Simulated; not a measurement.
A set of 12 reactions (substitution), with CCSD(T)/CBS values in kJ/mol:

```csv
reaction,ΔE
`CCC(C)C` + `CC=N` → `C/C=N/C` + `CC(C)C`,13.0
`BCOC` + CH₃SH → `COCSC` + BH₃,30.6
`CC(C)C(C)S` + `[NH2][In]([Cl])[Cl]` → `C[NH][In]([Cl])[Cl]` + `CCC(C)S`,43.9
`ClC[SiH2][GeH3]` + HCl → `ClCCl` + `[SiH3][GeH3]`,64.8
`[CH3][SnH]([SiH3])[Cl]` + `[SH][Ti]([Cl])([Cl])[Cl]` → `C[S][Ti]([Cl])([Cl])[Cl]` + `[SiH3][SnH2][Cl]`,40.4
`COC(C)F` + `C=CN[SiH3]` → `C=CN(C)[SiH3]` + `COCF`,48.6
`CC[Si]O` + `CC(C)(C)N` → `CCNC(C)(C)C` + `O[SiH]`,74.8
`C=C([SiH3])SS` + H₂Se → `C=C([SiH3])[SeH]` + `SS`,12.2
`[AlH2][CH2]C(Cl)Cl` + `N=CS` → `N=CS[CH2][AlH2]` + `ClCCl`,19.5
`CCc1ncc[nH]1` + `[OH][Al]([Cl])[Cl]` → `CC[O][Al]([Cl])[Cl]` + `c1c[nH]cn1`,65.9
`C=COCCC` + `CC(=O)O` → `COC(C)=O` + `C=COCC`,42.7
`C=CCS(C)(=O)=O` + `OB(O)O` → `C=COB(O)O` + `CS(C)(=O)=O`,42.1
```

Isolated molecules relaxed with PBE0-D4/def2-TZVP; ΔE leaves out vibrations. CCSD(T)/CBS adds triple-zeta CCSD(T) − MP2 to the extrapolated MP2 energy (def2 sets, frozen cores). This one scheme is used for every species. DFT in def2-TZVPP. B3LYP here is the variant with VWN-RPA as its local correlation; programs differ in this. def2 core potentials past Kr. For Ge, In, Se, Sn, Ti outer-core shells are correlated without core-valence functions, which leaves a few kJ/mol of doubt a bond. Scalar relativity is left out up to krypton. Each species was taken in one conformer, which may not be the lowest. Close contacts that the SMILES don't draw, and that count in the energies: Cl···Al 2.53 Å in `[AlH2][CH2]C(Cl)Cl`; Al···S 2.51 Å in `N=CS[CH2][AlH2]`.

Question: Give the mean, mean absolute and largest difference (level minus CCSD(T)/CBS, kJ/mol) for: B3LYP-D4, ωB97X-V, B2PLYP, PBE, PBE0, B3LYP, HF/def2-TZVPP, MP2/def2-TZVPP, CCSD/def2-TZVPP, CCSD(T)/def2-TZVPP, HF/def2-QZVPP, MP2/def2-QZVPP, MP2/CBS(def2), CCSD/CBS(def2). (Estimate.)

Answer: Computed: 
```json
{"level": "B3LYP-D4", "mean": "-3.8", "mean absolute": "4.7", "largest": "-8.8"}
{"level": "ωB97X-V", "mean": "-2.7", "mean absolute": "3.7", "largest": "-8.4"}
{"level": "B2PLYP", "mean": "-3.0", "mean absolute": "4.4", "largest": "-8.6"}
{"level": "PBE", "mean": "-3.5", "mean absolute": "6.5", "largest": "-12.9"}
{"level": "PBE0", "mean": "-1.9", "mean absolute": "4.8", "largest": "-9.7"}
{"level": "B3LYP", "mean": "-4.9", "mean absolute": "8.0", "largest": "-15.7"}
{"level": "HF/def2-TZVPP", "mean": "-5.5", "mean absolute": "8.2", "largest": "-15.7"}
{"level": "MP2/def2-TZVPP", "mean": "1.1", "mean absolute": "2.8", "largest": "5.2"}
{"level": "CCSD/def2-TZVPP", "mean": "-0.8", "mean absolute": "2.3", "largest": "-5.0"}
{"level": "CCSD(T)/def2-TZVPP", "mean": "-0.8", "mean absolute": "1.5", "largest": "-4.1"}
{"level": "HF/def2-QZVPP", "mean": "-5.7", "mean absolute": "8.5", "largest": "-16.5"}
{"level": "MP2/def2-QZVPP", "mean": "1.5", "mean absolute": "2.9", "largest": "6.2"}
{"level": "MP2/CBS(def2)", "mean": "2.0", "mean absolute": "3.2", "largest": "7.2"}
{"level": "CCSD/CBS(def2)", "mean": "0.1", "mean absolute": "1.3", "largest": "3.6"}
```

The largest T1 diagnostic in the set is 0.026, for `[SH][Ti]([Cl])([Cl])[Cl]` (customary mark 0.02).

CCSD(T)/CBS is a level of theory with its own doubt, and the functionals carry their triple-zeta basis error, so these figures describe this set and don't rank the functionals.

Wall times of runs on species here (2 to 22 atoms): PBE0-D4/def2-TZVPP single point (47 runs), 0.2 to 21 s each on 2 to 8 threads, plus one NVIDIA H100 GPU for 6 of the runs; B3LYP-D4/def2-TZVPP single point (47 runs), 0.25 to 16 s each on 2 to 8 threads, plus one NVIDIA H100 GPU for 6 of the runs; CCSD(T)/def2-QZVPP single point (11 runs), 0.95 to 34 s each on 2 to 4 threads, plus one NVIDIA H100 GPU for 4 of the runs; PBE0-D4/def2-TZVP relaxation (47 runs), 0.65 to 49 s each on 2 to 8 threads, plus one NVIDIA H100 GPU for 7 of the runs; CCSD(T)/def2-TZVPP single point (47 runs), 0.25 s to 10 min each on 2 to 8 threads, plus one NVIDIA H100 GPU for 8 of the runs; PBE0-D4/def2-TZVP vibrational analysis (36 runs), 1.5 s to 5.1 min each on 2 to 8 threads, plus one NVIDIA H100 GPU for 3 of the runs. They ran on various AMD EPYC, Arm Neoverse and Intel Xeon processors (where recorded). Some hosts and some GPUs were shared, so the times are rough. The program was a development build.
